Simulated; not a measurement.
Calculated with an electronic-structure code (gas phase, PBE0-D4/def2-TZVP geometries, no zero-point term in ΔE). CCSD(T)/CBS adds triple-zeta CCSD(T) − MP2 to the extrapolated MP2 energy (def2 sets, frozen cores). This one scheme is used for every species. Functionals use def2-TZVPP. B3LYP here is the variant with VWN-RPA as its local correlation; programs differ in this. Each species was taken in one conformer, which may not be the lowest.

Consider the cleavage of the Si–Si bond: `O[SiH](S)[SiH2][SiH3]` + CH₃OH → `CO[SiH](O)S` + disilane.

```tsv
level	ΔE (kJ/mol)	difference from CCSD(T)/CBS
PBE-D4	-88.7	23.1
r2SCAN-D4	-110.1	1.7
PBE0-D4	-95.7	16.1
B3LYP-D4	-111.1	0.7
ωB97M-V	-117.1	-5.3
B2PLYP	-119.1	-7.3
PBE	-91.8	20.0
r2SCAN	-111.1	0.7
PBE0	-99.0	12.8
B3LYP	-116.2	-4.4
MP2/def2-TZVPP	-118.8	-7.0
SCS-MP2/def2-TZVPP	-122.7	-10.9
CCSD/def2-TZVPP	-118.1	-6.3
HF/def2-QZVPP	-140.2	-28.4
MP2/def2-QZVPP	-117.8	-6.0
CCSD/CBS(def2)	-115.4	-3.6
CCSD(T)/CBS	-111.8	0
```

Largest T1 diagnostic among the species: 0.013.

In def2-TZVPP, CCSD(T) changes the Hartree–Fock value by +24.0 kJ/mol (the triples alone add +3.6 kJ/mol) and MP2 changes it by +19.8 kJ/mol. The D4 term adds +5.1 kJ/mol with B3LYP and +3.2 kJ/mol with PBE0; it sums over pairs of atoms, weighted by their polarisabilities, and B3LYP, whose exchange is more repulsive, gets the larger term. From PBE to PBE0 (25 % exact exchange), in def2-TZVPP and without D4, ΔE moves by −7.2 kJ/mol.

CCSD(T)/CBS has its own doubt, a few kJ/mol and more with outer-core shells, so smaller differences from it don't rank the levels.

Wall times of runs on species here (6 to 13 atoms): PBE-D4/def2-TZVPP single point (4 runs), 1.2 to 4.1 s each; B97M-V/def2-TZVPP single point (3 runs), 4.1 to 10 s each; PBE0-D4/def2-TZVP vibrational analysis (3 runs), 20 s to 2.6 min each; CCSD(T)/def2-TZVPP single point (4 runs), 6.5 s to 7.5 min each. They ran on 2 to 4 threads of Arm Neoverse V1 or virtual AMD Turin (where recorded). Some hosts were shared, and the program was a development build.
